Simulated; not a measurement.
Species: Hs+. Configuration: [Rn] 5f14 6d5 7s2 (the NIST ground configuration). All-electron calculation, scalar-relativistic Kohn-Sham, PBE, spin-polarised, spherical densities, point nucleus; open shells are filled with parallel spins first (spin-orbit coupling, left out, can overturn this in heavy ions). Program: a radial shooting solver on a logarithmic mesh with Libxc functionals.

Normalised radial functions P(r) = r R(r), r in bohr:

```
   r/bohr * 7s up, o 6d up (the largest magnitude, 0.747, reaches the edge; | marks zero, & curves that meet)
 0.001187                             o *
 0.001888                             o *
 0.003027                             o *
 0.004814                             o *
 0.007717                             o*
  0.01227                            *o
  0.01952                          *  |o
   0.0313                          *  |  o
  0.04977                             *     o
   0.0798                             |    *o
   0.1269                            *o
   0.2035                    o  *     |
   0.3236                             o     *
   0.5146                             |  *          o
   0.8251               *         o   |
    1.312  o                          |    *
    2.104    o                        |                         *
    3.346                  o          |                 *
    5.364                           o |   *
    8.531                             &
```

7s up: eigenvalue -16.659 eV, 6 radial nodes at r = 0.0110, 0.0477, 0.124, 0.268, 0.549, 1.21 bohr, <r> = 2.55 bohr, 90 % of the charge inside 3.68 bohr. 6d up: eigenvalue -15.187 eV, 3 radial nodes at r = 0.125, 0.320, 0.768 bohr, <r> = 1.94 bohr, 90 % of the charge inside 2.93 bohr.

The run behind this took 0.52 s on one thread (processor not recorded).
